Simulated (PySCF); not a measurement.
## Spinor energies of Mt(97+) (meitnerium, charge +97)

Start: [Ne] 3s2. Calculated with PySCF 2.14 in an even-tempered Gaussian basis (16 s from 17 bohr⁻², ratio 2.6; 15 p from 22 bohr⁻², ratio 2.6; 6 d from 23 bohr⁻², ratio 2.8; 4 f from 300 bohr⁻², ratio 2.8): generalised Hartree-Fock with the X2C-1e Hamiltonian and a Gaussian nucleus; spin-orbit coupling (SO) screened by Boettger's factors.

```
spinor shell  electrons  ε, screened SO (eV)  weight of nominal j (screened SO)  rms radius, screened SO (bohr)
       1s1/2          2            -189613.4                              1.000                          0.0114
       2s1/2          2             -46557.6                              1.000                          0.0462
       2p1/2          2             -45623.3                              1.000                          0.0378
       2p3/2          4             -36137.5                              1.000                          0.0494
       3s1/2          2             -18697.7                              1.000                           0.113
```

```json
{"quantity": "E (hartree)", "screened SO": "-28829.93850"}
{"quantity": "M_J", "screened SO": "0"}
{"quantity": "⟨J²⟩", "screened SO": "0.000"}
{"quantity": "⟨L²⟩", "screened SO": "0.235"}
{"quantity": "⟨S²⟩", "screened SO": "0.235"}
```

Breit and QED terms are absent; they matter most for the inner s and p1/2 levels.

Densities and radii are taken from the X2C orbitals without a picture-change correction, which distorts them close to the nucleus.
